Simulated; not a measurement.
`CSBO` + `C[CH2][Sn][CH2]C` → `CSB(C)O` + `C[CH2][Sn][CH3]`  (redistribution)

Program: an electronic-structure code. Geometries: PBE0-D4/def2-TZVP. ΔE: electronic, gas phase. CCSD(T)/CBS is the MP2 limit (def2-TZVPP, def2-QZVPP) plus CCSD(T) − MP2 in def2-TZVPP, frozen cores. def2 core potentials past Kr. For Sn outer-core shells are correlated without core-valence functions, which leaves a few kJ/mol of doubt a bond. One conformer a species, not always the lowest.

`CSBO`:

Cartesian coordinates in Å:
```
C -0.359 -0.720 1.430
S -1.160 0.233 0.116
B 0.194 0.529 -1.019
O -0.066 1.237 -2.146
H 0.696 -0.860 1.202
H -0.459 -0.186 2.374
H -0.843 -1.692 1.515
H 1.290 0.105 -0.770
H 0.707 1.353 -2.702
```

`C[CH2][Sn][CH2]C`:

Z-matrix (Å, degrees):
```
C
C 1 1.524
H 1 1.093 2 111.8
H 1 1.095 2 111.9 3 120.1
H 1 1.095 2 112.1 3 -120.3
Sn 2 2.205 1 113.5 3 -60.7
H 2 1.093 1 110.8 3 177.3
H 2 1.097 1 110.4 3 59.6
C 6 2.206 2 94.7 1 55.7
C 9 1.524 6 114.8 2 51.4
H 9 1.098 6 106.2 2 -70.8
H 9 1.093 6 108.0 2 175.6
H 10 1.095 9 111.9 6 59.9
H 10 1.095 9 112.0 6 179.5
H 10 1.093 9 111.8 6 -60.2
```

`CSB(C)O`:

Z-matrix (Å, degrees):
```
C
S 1 1.806
H 1 1.089 2 111.0
H 1 1.089 2 111.0 3 -122.5
H 1 1.089 2 107.0 3 118.7
B 2 1.818 1 103.9 3 61.9
O 6 1.363 2 117.6 1 -179.9
C 6 1.565 2 123.6 1 0.2
H 7 0.961 6 114.5 2 -0.0
H 8 1.091 6 111.0 2 -179.2
H 8 1.094 6 111.6 2 -58.3
H 8 1.094 6 111.3 2 60.2
```

`C[CH2][Sn][CH3]`:

Z-matrix (Å, degrees):
```
C
C 1 1.520
H 1 1.093 2 111.8
H 1 1.096 2 112.1 3 120.4
H 1 1.094 2 111.7 3 -119.7
Sn 2 2.204 1 118.8 3 57.9
H 2 1.095 1 111.3 3 -177.3
H 2 1.101 1 110.5 3 -61.3
C 6 2.189 2 95.9 1 -22.0
H 9 1.095 6 110.1 2 59.2
H 9 1.090 6 112.0 2 -179.3
H 9 1.095 6 109.6 2 -58.3
```

| species | HF/CBS(def2) energy (Eh) |
| --- | --- |
| `CSBO` | -538.02300 |
| `C[CH2][Sn][CH2]C` | -370.68103 |
| `CSB(C)O` | -577.09092 |
| `C[CH2][Sn][CH3]` | -331.63736 |

Task: Work out ΔE.

Result: ΔE = (-577.09092) + (-331.63736) − (-538.02300) − (-370.68103) = -0.02425 Eh = -63.7 kJ/mol. CCSD(T)/CBS gives -62.5 kJ/mol.

Largest T1 diagnostic among the species: 0.013.

At CCSD(T), def2-SVP lies +6.9 kJ/mol from the extrapolated value and def2-TZVPP +1.3 kJ/mol. Leaving LDA and LC-ωPBE aside and taking each functional with its dispersion term where it has one, the values, not all of them listed here, spread over 10.4 kJ/mol, from B97M-V to BLYP-D4.

Wall-clock times of runs on species here (9 to 15 atoms): BLYP-D4/def2-TZVPP single point (4 runs), 1.8 to 2.6 s each on 2 to 4 threads, plus one NVIDIA H100 GPU for one of the runs; CCSD(T)/def2-SVP single point (4 runs), 2.2 to 7 s each on 2 to 4 threads, plus one NVIDIA H100 GPU for one of the runs; MP2/def2-QZVPP single point (4 runs), 7 to 34 s each on 2 to 4 threads, plus one NVIDIA H100 GPU for one of the runs; PBE0-D4/def2-TZVP vibrational analysis (3 runs), 1.7 to 3.2 min each on 2 to 4 threads. They ran on various AMD EPYC and Arm Neoverse processors (where recorded). Some hosts and some GPUs were shared, and the program was a development build.
